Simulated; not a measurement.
Spin states of [W(O)2(OH)2]+, started from a rough parent molecule geometry. Each multiplicity (2, 4) was relaxed separately from this start (or a copy with other small noise):

```xyz
7

W      0.4325     0.0142     0.0497
O      1.5583     0.8209    -0.9351
O      1.2177    -0.8244     1.3067
O     -0.5196    -1.2614    -0.9534
H     -0.7516    -1.9923    -1.4866
O     -0.7453     1.2321     0.7551
H     -1.1919     2.0109     1.2636
```

Charge 1. Energies are electronic, without zero-point terms. Only these multiplicities were tried. The multiplicity alone is fixed; the spatial state is the one that the search reached.

Problem. What spin state does PBE0/def2-TZVP with def2 ECPs (unrestricted) prefer here?

Solution. Doublet < quartet. The doublet lies lowest; the quartet follows 83.9 kcal/mol above it.

| state | ΔE (kcal/mol) | <S²> | point group | bonding | Hessian |
|---|---|---|---|---|---|
| doublet | 0.0 | 0.78 | Cs | same bonds, tetrahedral | minimum |
| quartet | 83.9 | 3.77 | Cs | same bonds, four-coordinate with largest angles of 121° and 117° | minimum |

- doublet: distances W1–O2 1.683 Å, W1–O3 1.830 Å, W1–O4 1.813 Å, W1–O6 1.813 Å; angles at W1 99, 111, 111, 111, 112, 112°.
- quartet: distances W1–O2 1.963 Å, W1–O3 1.810 Å, W1–O4 1.800 Å, W1–O6 1.800 Å; angles at W1 65, 111, 111, 117, 117, 121°.

Spin–orbit coupling is left out, which matters for heavy atoms.
